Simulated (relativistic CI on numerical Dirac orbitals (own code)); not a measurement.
**Fm²²⁺: q coefficients and field-shift factors**

These numbers are calculated, not measured: Dirac-Coulomb-Breit CI, KLI orbitals optimised for each configuration, derivatives by finite differences, unscaled Slater integrals, QED left out (own radial code, finite nucleus).

CI space (outside the closed core [Kr] 4d10 4f14 5s2): 5p6 5d10, 5p6 5d9 5f, 5p6 5d9 6s, 5p5 5d10 5f, 5p6 5d9 6p. Double excitations out of closed p, d and f shells are left out; levels of such configurations are missing from the list, as are those of other unlisted configurations, and high levels can miss mixing partners.

With x = (α/α₀)² − 1 an excitation energy changes as ω = ω₀ + qx; K = 2q/ω₀ is the relative enhancement. Terms are leading LS components, so labels can repeat. The field-shift factor is F = δν/δ⟨r²⟩ for the transition from the lowest level.

Lowest level 5p6 5d10 1S_0.

| Level | ω₀ (cm⁻¹) | q (cm⁻¹) | K | F (GHz/fm²) |
| --- | --- | --- | --- | --- |
| 5p6 5d9 6s 3D_3 | 1100184 | -676200 | -1.23 | 2870 |
| 5p6 5d9 6s 1D_2 | 1109348 | -669100 | -1.21 | 2840 |
| 5p6 5d9 5f 3P°_0 | 1138300 | -14250 | -0.025 | 98.5 |
| 5p6 5d9 5f 3P°_1 | 1151994 | -10030 | -0.0174 | 100 |
| 5p6 5d9 5f 3D°_2 | 1175304 | -9503 | -0.0162 | 103 |
| 5p6 5d9 5f 3H°_5 | 1176190 | -14500 | -0.0247 | 100 |
| 5p6 5d9 5f 3F°_3 | 1191191 | -14280 | -0.024 | 103 |
| 5p6 5d9 5f 3H°_6 | 1193330 | 8192 | 0.0137 | 109 |
| 5p6 5d9 5f 3G°_4 | 1195501 | -14020 | -0.0235 | 102 |
| 5p6 5d9 5f 1D°_2 | 1199701 | 5218 | 0.0087 | 108 |
| 5p6 5d9 5f 3F°_4 | 1217868 | 8127 | 0.0133 | 110 |
| 5p6 5d9 5f 3G°_5 | 1227188 | 7680 | 0.0125 | 110 |
| 5p6 5d9 5f 1F°_3 | 1233514 | 7603 | 0.0123 | 110 |

At this charge energies of transitions that change n are usually good to better than 1 %, and those within a shell (Δn = 0) to a few per cent.
